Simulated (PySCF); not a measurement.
C3H5ClOSi. Atoms are numbered in the order given.

```xyz
11

Cl     1.8806    -0.0298    -0.9406
Si     0.4753    -0.0818     0.5823
C     -0.8878    -1.3540     0.2816
C     -2.0434    -0.4285    -0.0508
C     -1.7879     0.8825     0.0825
O     -0.5356     1.2807     0.4916
H      1.2107    -0.0806     1.8641
H     -1.0887    -1.9687     1.1779
H     -0.6459    -2.0508    -0.5379
H     -3.0175    -0.7981    -0.3765
H     -2.4836     1.7041    -0.1018
```
Charge 0, spin multiplicity 1.

Geometry: B3LYP-D3(BJ)/def2-SVP. The structure was generated by enumeration; whether it is a known compound was not checked. The values are those of a single conformer.

Calculation: CAM-B3LYP/def2-TZVP in PySCF.

Atomic charges (e):

| atom | meta-Löwdin | IAO |
|---|---|---|
| Cl1 | ___ | -0.33 |
| Si2 | ___ | 1.18 |
| C3 | -0.46 | -0.57 |
| C4 | -0.20 | -0.23 |
| C5 | 0.08 | 0.06 |
| O6 | ___ | -0.61 |
| H7 | ___ | -0.13 |
| H8 | ___ | 0.16 |
| H9 | ___ | 0.16 |
| H10 | 0.13 | 0.16 |
| H11 | 0.13 | 0.16 |

What belongs in the gaps? (Estimate from the structure and the level; the computed values follow.)


- Cl1, meta-Löwdin: -0.31
- Si2, meta-Löwdin: 1.04
- O6, meta-Löwdin: -0.58
- H7, meta-Löwdin: -0.10
- H8, meta-Löwdin: 0.13
- H9, meta-Löwdin: 0.13

Computed Mayer and Wiberg (Löwdin basis) orders of the bonds:
| bond | Mayer | Wiberg |
|---|---|---|
| Cl1–Si2 | 1.18 | 1.80 |
| Si2–C3 | 0.99 | 1.08 |
| C3–C4 | 0.95 | 1.23 |
| C4–C5 | 1.85 | 2.03 |
| Si2–O6 | 1.06 | 1.37 |
| C5–O6 | 1.05 | 1.57 |
| Si2–H7 | 0.95 | 0.92 |
| C3–H8 | 0.94 | 0.85 |
| C3–H9 | 0.95 | 0.85 |
| C4–H10 | 0.95 | 0.84 |
| C5–H11 | 0.96 | 0.87 |
